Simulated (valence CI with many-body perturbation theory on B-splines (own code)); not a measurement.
# E1 line list for Ac LXXVI

Method: relativistic CI+MBPT: four valence electrons over a frozen Dirac-Fock core [Ne], a basis of 11 s, 11 p, 9 d, 7 f, 5 g, 2 h, 1 i functions for each j, with the one-electron correlation potential Σ1, the two-electron term Σ2, the three-electron term Σ3, Breit, model QED; selected CI, second order for the rest (own B-spline code, finite nucleus).

The last digits are not significant, and no measured levels were compared; by estimate large intervals hold to a few tenths of a per cent, small ones and those within an open d or f shell to about a per cent.

Lines 151 to 200 of 275 in falling wavelength, among levels below 191.78 Ry, chosen from the strongest by gf and those to the six lowest levels. Wavelengths and rates use the calculated energies. Electric multipoles are in the length gauge, E1 and E2 with the static RPA response of the core. Weak lines are less certain than strong ones. Lines between different terms over intervals too small for the method are left out, as are lines whose strength nearly cancels. The highest levels of a list are the least certain.

Levels are named by their leading jj configuration (3d3/2^4 stands for four electrons in 3d with j = 3/2), which in mixed levels can hold well under half, so a name can repeat and another be missing. Letters in brackets count levels of one name in rising energy.

| λ vac (nm) | Upper | Lower | A (s⁻¹) | S (a.u.) |
| --- | --- | --- | --- | --- |
| 1.089 | (3p1/2^2 3p3/2^2) J=0 | (3s 3p1/2^2 3p3/2) J=1 | 6.07e+12 | 3.87e-03 |
| 1.087 | (3s 3p1/2 3p3/2^2) J=2 [b] | (3s^2 3p1/2 3p3/2) J=1 | 3.42e+11 | 1.09e-03 |
| 1.086 | (3s 3p1/2 3p3/2 3d5/2) J=2 [c] | (3s^2 3p1/2 3d5/2) J=3 | 5.83e+11 | 1.84e-03 |
| 1.086 | (3s 3p1/2 3p3/2 3d5/2) J=3 [d] | (3s^2 3p1/2 3d5/2) J=3 | 4.91e+12 | 2.17e-02 |
| 1.085 | (3s 3p1/2 3p3/2 3d3/2) J=2 [b] | (3s 3p1/2^2 3p3/2) J=1 | 4.48e+11 | 1.41e-03 |
| 1.085 | (3s 3p1/2 3p3/2^2) J=1 [a] | (3s^2 3p1/2 3p3/2) J=1 | 4.81e+12 | 9.08e-03 |
| 1.085 | (3s 3p1/2 3p3/2 3d3/2) J=1 [b] | (3s^2 3p1/2 3d3/2) J=2 | 1.47e+12 | 2.78e-03 |
| 1.084 | (3s 3p1/2 3p3/2 3d5/2) J=1 [c] | (3s^2 3p1/2 3d5/2) J=2 | 1.70e+12 | 3.21e-03 |
| 1.083 | (3s 3p1/2 3p3/2 3d5/2) J=2 [c] | (3s^2 3p1/2 3d5/2) J=2 | 2.01e+12 | 6.30e-03 |
| 1.083 | (3s 3p1/2 3p3/2 3d5/2) J=3 [d] | (3s^2 3p1/2 3d5/2) J=2 | 2.72e+12 | 1.19e-02 |
| 1.083 | (3s 3p1/2 3d3/2^2) J=2 [b] | (3s 3p1/2^2 3d3/2) J=1 | 5.39e+12 | 1.69e-02 |
| 1.083 | (3p1/2^2 3p3/2 3d3/2) J=1 | (3s 3p1/2^2 3d3/2) J=1 | 2.53e+12 | 4.75e-03 |
| 1.081 | (3s 3p1/2 3p3/2 3d3/2) J=3 [c] | (3s^2 3p1/2 3d3/2) J=2 | 1.16e+13 | 5.05e-02 |
| 1.080 | (3s 3p1/2 3p3/2^2) J=1 [b] | (3s^2 3p1/2 3p3/2) J=2 | 1.32e+13 | 2.46e-02 |
| 1.079 | (3s 3p1/2 3p3/2 3d3/2) J=1 [c] | (3s^2 3p1/2 3d3/2) J=2 | 1.37e+13 | 2.55e-02 |
| 1.079 | (3s 3p1/2 3p3/2 3d3/2) J=2 [c] | (3s^2 3p1/2 3d3/2) J=2 | 1.75e+12 | 5.42e-03 |
| 1.078 | (3p1/2^2 3p3/2^2) J=2 | (3s 3p1/2^2 3p3/2) J=2 | 1.34e+12 | 4.15e-03 |
| 1.074 | (3s 3p1/2 3p3/2 3d5/2) J=2 [d] | (3s^2 3p1/2 3d5/2) J=3 | 1.09e+13 | 3.33e-02 |
| 1.074 | (3s 3p1/2 3d3/2^2) J=3 | (3s 3p1/2^2 3d3/2) J=2 | 9.77e+12 | 4.18e-02 |
| 1.071 | (3s 3p1/2 3p3/2 3d5/2) J=2 [d] | (3s^2 3p1/2 3d5/2) J=2 | 2.69e+12 | 8.17e-03 |
| 1.070 | (3s 3p1/2 3p3/2 3d3/2) J=1 [b] | (3s 3p1/2^2 3p3/2) J=1 | 5.27e+11 | 9.54e-04 |
| 1.069 | (3s 3p1/2 3p3/2^2) J=1 [b] | (3s^2 3p1/2 3p3/2) J=1 | 3.72e+12 | 6.74e-03 |
| 1.064 | (3s 3p1/2 3p3/2 3d3/2) J=1 [c] | (3s 3p1/2^2 3p3/2) J=1 | 2.26e+11 | 4.03e-04 |
| 1.064 | (3s 3p1/2 3p3/2 3d3/2) J=2 [c] | (3s 3p1/2^2 3p3/2) J=1 | 7.61e+11 | 2.26e-03 |
| 1.057 | (3s^2 3d3/2^2) J=2 | (3s^2 3p1/2 3d3/2) J=1 | 2.52e+13 | 7.35e-02 |
| 1.056 | (3s 3p1/2 3p3/2 3d3/2) J=2 [b] | (3s 3p1/2^2 3p3/2) J=2 | 1.47e+12 | 4.29e-03 |
| 1.049 | (3s 3p1/2 3p3/2 3d3/2) J=2 [d] | (3s^2 3p1/2 3d3/2) J=2 | 7.01e+12 | 2.00e-02 |
| 1.047 | (3s^2 3p3/2 3d3/2) J=3 | (3s^2 3p1/2 3p3/2) J=2 | 1.10e+13 | 4.35e-02 |
| 1.047 | (3s 3p1/2 3p3/2 3d3/2) J=3 [b] | (3s 3p1/2^2 3p3/2) J=2 | 9.81e+12 | 3.89e-02 |
| 1.047 | (3s 3p1/2 3p3/2 3d3/2) J=1 [d] | (3s^2 3p1/2 3d3/2) J=2 | 3.28e+11 | 5.56e-04 |
| 1.042 | (3s 3p1/2 3p3/2 3d3/2) J=1 [b] | (3s 3p1/2^2 3p3/2) J=2 | 1.07e+13 | 1.79e-02 |
| 1.042 | (3s^2 3d3/2 3d5/2) J=3 | (3s^2 3p1/2 3d5/2) J=3 | 1.36e+13 | 5.32e-02 |
| 1.039 | (3s^2 3d3/2 3d5/2) J=3 | (3s^2 3p1/2 3d5/2) J=2 | 7.30e+12 | 2.83e-02 |
| 1.039 | (3s 3p1/2 3d3/2^2) J=1 [a] | (3s 3p1/2^2 3d3/2) J=2 | 6.38e+12 | 1.06e-02 |
| 1.038 | (3s 3p1/2 3p3/2 3d3/2) J=3 [c] | (3s 3p1/2^2 3p3/2) J=2 | 1.71e+12 | 6.61e-03 |
| 1.037 | (3s^2 3p3/2 3d3/2) J=1 | (3s^2 3p1/2 3p3/2) J=2 | 1.61e+12 | 2.66e-03 |
| 1.037 | (3s 3p1/2 3p3/2 3d3/2) J=1 [c] | (3s 3p1/2^2 3p3/2) J=2 | 1.09e+12 | 1.80e-03 |
| 1.036 | (3s^2 3p3/2 3d3/2) J=2 | (3s^2 3p1/2 3p3/2) J=2 | 2.00e+13 | 5.49e-02 |
| 1.036 | (3s 3p1/2 3p3/2 3d3/2) J=2 [c] | (3s 3p1/2^2 3p3/2) J=2 | 1.64e+13 | 4.52e-02 |
| 1.035 | (3s 3p1/2 3p3/2 3d3/2) J=2 [d] | (3s 3p1/2^2 3p3/2) J=1 | 6.38e+12 | 1.75e-02 |
| 1.033 | (3s 3p1/2 3p3/2 3d3/2) J=1 [d] | (3s 3p1/2^2 3p3/2) J=1 | 2.36e+13 | 3.85e-02 |
| 1.032 | (3s 3p1/2 3d3/2^2) J=0 | (3s 3p1/2^2 3d3/2) J=1 | 1.84e+13 | 9.96e-03 |
| 1.032 | (3s^2 3d3/2 3d5/2) J=4 | (3s^2 3p1/2 3d5/2) J=3 | 1.65e+13 | 8.05e-02 |
| 1.031 | (3s 3p1/2 3d3/2^2) J=1 [b] | (3s 3p1/2^2 3d3/2) J=2 | 5.00e+12 | 8.13e-03 |
| 1.031 | (3s^2 3d3/2 3d5/2) J=2 | (3s^2 3p1/2 3d5/2) J=3 | 4.97e+12 | 1.34e-02 |
| 1.031 | (3s 3p1/2 3d3/2^2) J=1 [a] | (3s 3p1/2^2 3d3/2) J=1 | 1.19e+13 | 1.93e-02 |
| 1.029 | (3s^2 3d3/2^2) J=0 | (3s^2 3p1/2 3d3/2) J=1 | 4.00e+13 | 2.15e-02 |
| 1.029 | (3s 3p1/2 3p3/2 3d3/2) J=0 [b] | (3s 3p1/2^2 3p3/2) J=1 | 1.53e+13 | 8.21e-03 |
| 1.029 | (3s 3p1/2 3d3/2^2) J=2 [c] | (3s 3p1/2^2 3d3/2) J=2 | 2.15e+13 | 5.78e-02 |
| 1.029 | (3s^2 3d3/2 3d5/2) J=2 | (3s^2 3p1/2 3d5/2) J=2 | 1.63e+13 | 4.37e-02 |

The run behind this took 2.4 min (wall time) on one thread of Intel Xeon 6975P-C (Granite Rapids). The host was shared with other jobs, which can slow a run.
